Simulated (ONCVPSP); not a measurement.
**Wu-Cohen ONCV dataset for Gd (Z = 64), scalar-relativistic all-electron reference.**

ONCVPSP 4.0.1 was run on this input:

```
# ATOM AND REFERENCE CONFIGURATION
# atsym  z   nc   nv     iexc    psfile
  Gd 64.00    9    3  -118130      upf
#
#   n    l    f
    1    0    2.00
    2    0    2.00
    2    1    6.00
    3    0    2.00
    3    1    6.00
    3    2   10.00
    4    0    2.00
    4    1    6.00
    4    2   10.00
    4    3    7.00
    5    0    2.00
    5    1    6.00
#
# PSEUDOPOTENTIAL AND OPTIMIZATION
# lmax
    3
#
#   l,   rc,      ep,       ncon, nbas, qcut
    0    2.05    0.00    3    6    5.70
    1    2.60    0.00    4    7    4.60
    2    2.55    0.02    4    9    4.20
    3    0.95    0.00    4    9   16.40
#
# LOCAL POTENTIAL
# lloc, lpopt,  rc(5),   dvloc0
    4    5    0.75    6.00
#
# VANDERBILT-KLEINMAN-BYLANDER PROJECTORs
# l, nproj, debl
    0    1    0.40
    1    2    2.70
    2    2    2.50
    3    2    0.90
#
# MODEL CORE CHARGE
# icmod, fcfact, rcfact
    0    0.00    0.00
#
# LOG DERIVATIVE ANALYSIS
# epsh1, epsh2, depsh
   -4.00    5.00    0.02
#
# OUTPUT GRID
# rlmax, drl
    6.00    0.01
#
# TEST CONFIGURATIONS
# ncnf
    4
# nvcnf
#   n    l    f
    5
    4    3    7.00
    5    0    2.00
    5    1    6.00
    5    2    1.00
    6    0    2.00
#
    5
    4    3    7.00
    5    0    2.00
    5    1    6.00
    5    2    1.00
    6    0    1.00
#
    4
    4    3    7.00
    5    0    2.00
    5    1    6.00
    5    2    1.00
#
    5
    4    3    6.00
    5    0    2.00
    5    1    6.00
    5    2    2.00
    6    0    1.00
#
```

Command:

```bash
oncvpsp.x < Gd.dat > Gd.out
```

The program printed (shortened: citation, most of the input echo, consistency checks and plot data are left out):

```
ONCVPSP  (Optimized Norm-Conservinng Vanderbilt PSeudopotential)
scalar-relativistic version 4.0.1

#   n    l    f        energy (Ha)
    1    0    2.00    -1.8420627E+03
    2    0    2.00    -3.0491853E+02
    2    1    6.00    -2.7147219E+02
    3    0    2.00    -6.8307236E+01
    3    1    6.00    -5.7946283E+01
    3    2   10.00    -4.4260963E+01
    4    0    2.00    -1.4488440E+01
    4    1    6.00    -1.1073072E+01
    4    2   10.00    -6.3482378E+00
    4    3    7.00    -1.2402519E+00
    5    0    2.00    -2.7468105E+00
    5    1    6.00    -1.9070156E+00

Reference configufation results
  iterations    27
  all-electron total energy (Ha)   -1.12687459D+04

Begin loop to  construct optimized pseudo wave functions
and semi-local pseudopoentials for all angular momenta

Calculating optimized projector #   1

 for l=   0

    Fraction of norm inside rc  0.938508
    Optimizing pswf for qcut=   5.70 a_B^-1,  ecut=  16.22 Ha
    Residual kinetic energy error=  6.10D-06 Ha

    Energy error per electron        Cutoff
         Ha          eV             Ha
         0.01000     0.27211        8.29
         0.00100     0.02721       11.28
         0.00010     0.00272       13.45
         0.00001     0.00027       16.26

WARNING wellstate: moderately localized bound state found for n= 6 l=  1
WARNING scattering state with energy  0.05000000
WARNING will be used for the first projector

   Wellstate for l =  1  n =  7
     eigenvalue =   0.0500
     asymptotic potential =   0.5500
     half-point radius =  4.8023

Calculating optimized projector #   1

 for l=   1

    Fraction of norm inside rc  0.964140
    Optimizing pswf for qcut=   4.60 a_B^-1,  ecut=  10.56 Ha
    Residual kinetic energy error=  1.18D-06 Ha

    Energy error per electron        Cutoff
         Ha          eV             Ha
         0.01000     0.27211        5.51
         0.00100     0.02721        7.14
         0.00010     0.00272        8.47
         0.00001     0.00027        9.57

Calculating optimized projector #   2

 for l=   1

    Fraction of norm inside rc  0.129371
    Optimizing pswf for qcut=   4.60 a_B^-1,  ecut=  10.56 Ha
    Residual kinetic energy error=  2.74D-05 Ha

    Energy error per electron        Cutoff
         Ha          eV             Ha
         0.01000     0.27211        4.97
         0.00100     0.02721        6.65
         0.00010     0.00272        8.26
         0.00001     0.00027       23.28

WARNING wellstate: localized bound state found for n= 5 l= 2
WARNING this state with energy -0.90610641
WARNING will be used for the first projector

   Wellstate for l =  2  n =  8
     eigenvalue =   1.5939
     asymptotic potential =   2.0939
     half-point radius =  4.8100

Calculating optimized projector #   1

 for l=   2

    Fraction of norm inside rc  0.732123
    Optimizing pswf for qcut=   4.20 a_B^-1,  ecut=   8.84 Ha
    Residual kinetic energy error=  1.93D-04 Ha

    Energy error per electron        Cutoff
         Ha          eV             Ha
         0.01000     0.27211        6.07
         0.00100     0.02721        7.71
         0.00010     0.00272       10.10
         0.00001     0.00027       41.69

Calculating optimized projector #   2

 for l=   2

    Fraction of norm inside rc  0.110277
    Optimizing pswf for qcut=   4.20 a_B^-1,  ecut=   8.84 Ha
    Residual kinetic energy error=  2.24D-03 Ha

    Energy error per electron        Cutoff
         Ha          eV             Ha
         0.01000     0.27211        7.32
         0.00100     0.02721        9.73
         0.00010     0.00272       25.09
         0.00001     0.00027       55.81

WARNING wellstate: negative energy specified for n= 5 l=  3
WARNING scattering state with energy  0.25000000
WARNING will be used for the first projector

   Wellstate for l =  3  n =  5
     eigenvalue =   0.2500
     asymptotic potential =   0.7500
     half-point radius =  2.3272

Calculating optimized projector #   1

 for l=   3

    Fraction of norm inside rc  0.681041
    Optimizing pswf for qcut=  16.42 a_B^-1,  ecut= 134.78 Ha
    Residual kinetic energy error=  1.24D-04 Ha

    Energy error per electron        Cutoff
         Ha          eV             Ha
         0.01000     0.27211      108.47
         0.00100     0.02721      122.21
         0.00010     0.00272      140.58
         0.00001     0.00027      380.74

Calculating optimized projector #   2

 for l=   3

    Fraction of norm inside rc  0.046047
    Optimizing pswf for qcut=  16.42 a_B^-1,  ecut= 134.78 Ha
    Residual kinetic energy error=  2.32D-05 Ha

    Energy error per electron        Cutoff
         Ha          eV             Ha
         0.01000     0.27211       92.82
         0.00100     0.02721      112.49
         0.00010     0.00272      126.62
         0.00001     0.00027      156.17

Construct Vanderbilt / Kleinmman-Bylander projectors

B matrix Hermiticity error, ll=   1
   1   2   -1.4817E-04

  Orthonormal projector coefficients  1.3042E+01  7.1808E-01

B matrix Hermiticity error, ll=   2
   1   2    1.2055E-04

  Orthonormal projector coefficients  2.0988E+01  2.2409E+00

B matrix Hermiticity error, ll=   3
   1   2    2.7554E-04

  Orthonormal projector coefficients -2.0906E+01 -6.6318E+00

Pseudoatom total energy -109.303696

Diagnostic tests using Vanderbilt-Kleinman-Bylander pseudopotentials
  1 or more projectors used as specified by nproj input data

   l    rcore       rmatch      e in        delta e   norm test  slope test

   0   2.0520022   2.1143054  -2.7468105   0.0000072   1.0000063   1.0000057

   1   2.6067359   2.6858821  -1.9070156   0.0000009   1.0001272   1.0001248
   1   2.6067359   2.6858821   0.0500000   0.0000086   1.0000935   1.0000935

   2   2.5603722   2.6381106  -0.9061064  -0.0000009   1.0000353   1.0000423
   2   2.5603722   2.6381106   1.5938936   0.0000306   1.0001536   1.0001536

   3   0.9541931   0.9831645  -1.2402519   0.0000583   1.0003244   1.0002409
   3   0.9541931   0.9831645   0.2500000  -0.0000241   1.0006158   1.0006158

 Testing for bound ghosts
   n   l    E NL Schr. Eq   E Basis Diag.   E Cutoff

       0                      -16.429020     18.82  WARNING - GHOST(-)
   1   0       -2.746803       -2.746616     18.82

       1                       -3.429345     33.11  WARNING - GHOST(-)
   2   1       -1.907015       -1.906969     33.11

   3   2       -0.906107       -0.906067     67.66

   4   3       -1.240194       -1.229938    541.81

 Testing for highly-localized positive-energy ghosts
       l    <radius>/rc     E Basis Diag.   E Cutoff

       2        0.646325       19.930298     67.66  WARNING - GHOST(+)

Test configuration 0

   n   l     f        eae           eps        diff
   1   0  2.0000-1842.06268074
   2   0  2.0000 -304.91853302
   2   1  6.0000 -271.47219268
   3   0  2.0000  -68.30723554
   3   1  6.0000  -57.94628276
   3   2 10.0000  -44.26096301
   4   0  2.0000  -14.48844012
   4   1  6.0000  -11.07307230
   4   2 10.0000   -6.34823784
   4   3  7.0000   -1.24025194   -1.24019360    5.83D-05
   5   0  2.0000   -2.74681048   -2.74680329    7.19D-06
   5   1  6.0000   -1.90701563   -1.90701475    8.85D-07

    Total energies and differences
      AE_ref= -1.12687459D+04  AE_tst= -1.12687459D+04  dif=  0.00D+00
      PS_ref= -1.09303696D+02  PS_tst= -1.09303696D+02  dif= -9.66D-13
      PSP excitation error=  9.66D-13

Test configuration 1

psatom: WARNING lschvkbb convergence error n,l,iter=   2   0   2
ea(ii),et,emin,emax -8.223239E-01 -8.824831E-01 -8.824831E-01 -8.824831E-01
run_config: WARNING for fully non-local PS atom, stg. 2
 WARNING no output for configuration 2

Test configuration 2

psatom: WARNING lschvkbb convergence error n,l,iter=   2   0   2
ea(ii),et,emin,emax -8.223239E-01 -8.824831E-01 -8.824831E-01 -8.824831E-01
run_config: WARNING for fully non-local PS atom, stg. 2
 WARNING no output for configuration 3

Test configuration 3

   n   l     f        eae           eps        diff
   1   0  2.0000-1841.64539300
   2   0  2.0000 -304.49920376
   2   1  6.0000 -271.05277511
   3   0  2.0000  -67.89250880
   3   1  6.0000  -57.53149857
   3   2 10.0000  -43.84542382
   4   0  2.0000  -14.07375835
   4   1  6.0000  -10.65802774
   4   2 10.0000   -5.93254207
   4   3  7.0000   -0.82653030   -0.83180390   -5.27D-03
   5   0  2.0000   -2.33531845   -2.33707555   -1.76D-03
   5   1  6.0000   -1.50680365   -1.50705814   -2.54D-04
   5   2  1.0000   -0.55594301   -0.55567462    2.68D-04

    Total energies and differences
      AE_ref= -1.12687459D+04  AE_tst= -1.12694733D+04  dif= -7.27D-01
      PS_ref= -1.09303696D+02  PS_tst= -1.10031154D+02  dif= -7.27D-01
      PSP excitation error= -1.01D-06

Test configuration 4

psatom: WARNING lschvkbb convergence error n,l,iter=   2   0   2
ea(ii),et,emin,emax -1.169373E+00 -1.286310E+00 -1.286310E+00 -1.286310E+00
run_config: WARNING for fully non-local PS atom, stg. 2
 WARNING no output for configuration 5
```

Note: ghosts flagged at negative energy: s at -447.1 eV, p at -93.3 eV; GHOST(+) flagged for d at 542.3 eV. A true bound ghost makes a file unfit for plane-wave use.

The run took about 7.3 s on one core of a shared server CPU.
